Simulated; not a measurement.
Program: an electronic-structure code. Geometries: PBE0-D4/def2-TZVP. ΔE: electronic, gas phase. CBS: MP2 limit from def2 TZ/QZ plus the TZ coupled-cluster correction, frozen cores. This one scheme is used for every species. Functionals use def2-TZVPP. HSE06 is defined as in plane-wave codes. One conformer a species, not always the lowest.

Consider the formal exchange of groups at a B–Cl bond: `CCB(F)Cl` + `CC` → `CCB(F)CC` + HCl.

```tsv
level	ΔE (eV)
LDA (SPW92)	0.95
HSE06-D4	0.99
ωB97X-V	0.98
PBE-QIDH	1.01
PBE	1.02
MP2/def2-TZVPP	1.01
CCSD(T)/def2-TZVPP	0.97
CCSD/CBS(def2)	0.95
```

What does CCSD(T)/CBS give? (Estimate.)

The program gave: +0.96 eV. The listed levels differ from it by -0.01, 0.03, 0.02, 0.05, 0.06, 0.05, 0.01, -0.01 eV.

Largest T1 diagnostic among the species: 0.011.

Leaving LDA and LC-ωPBE aside and taking each functional with its dispersion term where it has one, the values, not all of them listed here, spread over 0.06 eV, from CAM-B3LYP-D4 to B97M-V. LDA lies −0.07 eV from PBE without D4. The D4 term adds −0.04 eV with B3LYP and −0.02 eV with PBE0; it sums over pairs of atoms, weighted by their polarisabilities, and B3LYP, whose exchange is more repulsive, gets the larger term.

B3LYP here is the variant with VWN-RPA as its local correlation; programs differ in this.

CCSD(T)/CBS has its own doubt, a few kJ/mol and more with outer-core shells, so smaller differences from it don't rank the levels.

Wall times of runs on species here (2 to 16 atoms): PBE0-D4/def2-TZVPP single point (4 runs), 0.2 to 3.3 s each; PBE0-D4/def2-TZVP vibrational analysis (4 runs), 1.5 s to 3.4 min each. They ran on 2 to 4 threads of Arm Neoverse V2 or Intel Xeon 6975P-C (where recorded). Some hosts were shared with other jobs. The program was a development build.
